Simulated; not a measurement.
Species: Cl+. Configuration: [Ne] 3s2 3p4 (the NIST ground configuration).

Calculated with a radial shooting solver on a logarithmic mesh with Libxc functionals: non-relativistic Kohn-Sham, PBE, spin-unpolarised, spherical densities, point nucleus.

Energy parts (eV):
part                      energy
total                 -12502.329
kinetic                12487.689
electron-nucleus      -29558.137
Hartree                 5319.214
exchange-correlation    -751.096

Orbitals (lengths in bohr, moments of r in powers of bohr; <r^-3> diverges for s and p1/2; r(max) is where P^2 peaks):
\begin{tabular}{lrrrrrr}
orbital & occ. & eigenvalue (eV) & <r^4> & r(max) & <r^-3> & <r^2> \\ \hline
1s & 2 & -2753.581 & 0.0003247 & 0.05991 & - & 0.01123 \\
2s & 2 & -263.7998 & 0.1007 & 0.3636 & - & 0.2365 \\
2p & 6 & -204.4254 & 0.09114 & 0.3023 & 101.0 & 0.2067 \\
3s & 2 & -31.9175 & 10.98 & 1.273 & - & 2.583 \\
3p & 4 & -19.4384 & 21.16 & 1.391 & 8.551 & 3.440 \\
\end{tabular}

The highest occupied level is 3p at -19.438 eV. The electron density at the nucleus is 3226 e/bohr^3. Summed over all electrons, <r^2> = 20.66 bohr^2, which gives a Langevin (diamagnetic) susceptibility term of -16.4 x 10^-6 cm^3/mol. For comparison, the ionisation energy in NIST's Atomic Spectra Database is 23.814 eV (measured). In exact Kohn-Sham theory the highest level is minus the ionisation energy, but local and semilocal functionals leave it too shallow, through self-interaction and a potential that decays too fast; potentials with the right tail come closer. The density falls to 0.001 e/bohr^3 at r = 3.57 bohr.

Beside tabulated values, note that spin-unpolarised runs miss the spin-polarisation part of the exchange energy of open shells.

Cost: the run behind this needed 0.06 s of wall time on one thread (processor not recorded).
